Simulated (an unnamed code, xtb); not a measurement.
**Ligand exchange: C3H6S + BH(CH3)(SiH3) → C3H8Si + BH(CH3)(SH)**

Species: C3H6S `C=CCS`, singlet; BH(CH3)(SiH3), singlet; C3H8Si (prop-2-enylsilane) `C=CC[SiH3]`, singlet; BH(CH3)(SH), singlet. The partners trade SH for SiH3: C–SH and B–SiH3 bonds give way to C–SiH3 and B–SH.

Shapes, held fixed at every level: PBE0-D4/def2-TZVP. Flexible molecules stand in one conformer, not always the lowest. Programs: unnamed code, xtb 6.7.1. Electronic energies: no zero-point or thermal term.

```json
{"level": "GFN1-xTB", "kind": "semi-empirical", "ΔE (kJ/mol)": "-142.3", "less CCSD(T)/CBS estimate": "+18.8", "core time (sum over the molecules)": "–"}
{"level": "PBE-D4/def2-TZVPP", "kind": "GGA", "ΔE (kJ/mol)": "-156.4", "less CCSD(T)/CBS estimate": "+4.7", "core time (sum over the molecules)": "18 s"}
{"level": "r2SCAN-D4/def2-TZVPP", "kind": "meta-GGA", "ΔE (kJ/mol)": "-163.7", "less CCSD(T)/CBS estimate": "-2.6", "core time (sum over the molecules)": "31 s"}
{"level": "B3LYP-D4/def2-TZVPP", "kind": "global hybrid", "ΔE (kJ/mol)": "-158.5", "less CCSD(T)/CBS estimate": "+2.6", "core time (sum over the molecules)": "29 s"}
{"level": "PBE0-D4/def2-TZVPP", "kind": "global hybrid", "ΔE (kJ/mol)": "-158.9", "less CCSD(T)/CBS estimate": "+2.2", "core time (sum over the molecules)": "19 s"}
{"level": "B2PLYP/def2-TZVPP", "kind": "double hybrid", "ΔE (kJ/mol)": "-161.4", "less CCSD(T)/CBS estimate": "-0.3", "core time (sum over the molecules)": "35 s"}
{"level": "CCSD(T)/def2-TZVPP", "kind": "coupled cluster or CI", "ΔE (kJ/mol)": "-162.1", "less CCSD(T)/CBS estimate": "-1.0", "core time (sum over the molecules)": "7.6 min"}
{"level": "CCSD/def2-TZVPP", "kind": "coupled cluster or CI", "ΔE (kJ/mol)": "-160.3", "less CCSD(T)/CBS estimate": "+0.8", "core time (sum over the molecules)": "–"}
{"level": "CCSD(T)/CBS estimate", "kind": "coupled cluster or CI", "ΔE (kJ/mol)": "-161.1", "less CCSD(T)/CBS estimate": "0.0", "core time (sum over the molecules)": "9.9 min"}
```

The highest level, CCSD(T)/CBS estimate, gives ΔE = -161.1 kJ/mol; the levels span -163.7 to -142.3. The column of differences is taken from that level and isn't an error. No measured value is set beside it here. The CBS estimate extrapolates MP2 from def2-TZVPP and def2-QZVPP and adds CCSD(T) − MP2 in the triple-zeta set, cores frozen. Core time is wall time times threads, on shared x86 and Arm servers, and rough.

Run times, on various Arm Neoverse and Intel Xeon processors (where recorded): PBE0-D4/def2-TZVPP single point in the unnamed code (4 runs, 8 to 12 atoms), 1.9 to 2.9 s each on 2 threads; r2SCAN-D4/def2-TZVPP single point in the unnamed code (4 runs, 8 to 12 atoms), 2.9 to 5.5 s each on 2 threads; PBE0-D4/def2-TZVP vibrational analysis in the unnamed code (3 runs, 8 to 10 atoms), 62 s to 1.8 min each on 2 threads. This isn't a like-for-like benchmark. Some hosts were shared, so the times are rough. The unnamed code was a development build.
